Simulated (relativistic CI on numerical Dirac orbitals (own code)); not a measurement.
# Bk LXXXVI: sensitivity of the levels to the model

Base calculation: Dirac-Coulomb-Breit CI, orbitals from a KLI potential per configuration, model QED (radiative potential, 1s self-energy scaled to tabulated hydrogen-like ionisation energies), unscaled Slater integrals.

CI space (outside the closed core [Ne]): 3s², 3s3p, 3p², 3s3d, 3d², 3p3d, 3p4s, 3s4s, 3d4s, 3s4p, 3s4d, 3s4f, 3s5s, 3s5p, 4s², 3s5d, 3s5f, 3s5g, 3s6s, 3s6p, 3s6d. Levels of other configurations are missing.

The lowest level and the first level of each name with at least 55 % of one term (blank where a level has no safe partner in the second run):

| Level | Base (eV) | Shift (eV) |
| --- | --- | --- |
| 3s² ¹S0 | 0.00 | 0.00 |
| 3s3p ³P°0 | 222.06 | +12.18 |
| 3s3p ³P°1 | 245.92 | +12.19 |
| 3p² ³P0 | 524.82 | +24.38 |
| 3s3p ³P°2 | 1621.07 | +11.98 |
| 3s3p ¹P°1 | 1673.97 | +12.04 |
| 3p² ³P1 | 1901.96 | +24.22 |
| 3s3d ³D1 | 1921.76 | +15.34 |
| 3p3d ³F°2 | 2158.19 | +27.59 |
| 3s3d ³D3 | 2209.54 | +14.60 |
| 3s3d ¹D2 | 2233.34 | +14.74 |
| 3p² ³P2 | 3310.00 | +24.15 |
| 3p² ¹S0 | 3338.38 | +24.17 |
| 3p3d ³P°0 | 3593.37 | +27.41 |

At this charge energies of transitions that change n are usually good to better than 1 %, and those within a shell (Δn = 0) to a few per cent.

Task: One thing was changed in a second run, which moved the levels as shown. Which?
A. configuration mixing switched off
B. valence Slater integrals scaled by 0.9
C. Breit term removed
D. QED terms removed

Result: D. QED terms removed. QED shifts follow the density of s (and p1/2) electrons at the nucleus, so configurations move by their count of such electrons; where none moves, the smaller shifts of p3/2 electrons and of j = l + 1/2 against j = l − 1/2 set the pattern.

LS names give the leading component of a level, which can be under half, so a name can repeat, a term be missing and a line seem to break the LS rules.

Cost: of two timed runs behind this, the shorter needed 0.48 s of wall time and the longer 1.2 s, on one thread (processor not recorded).
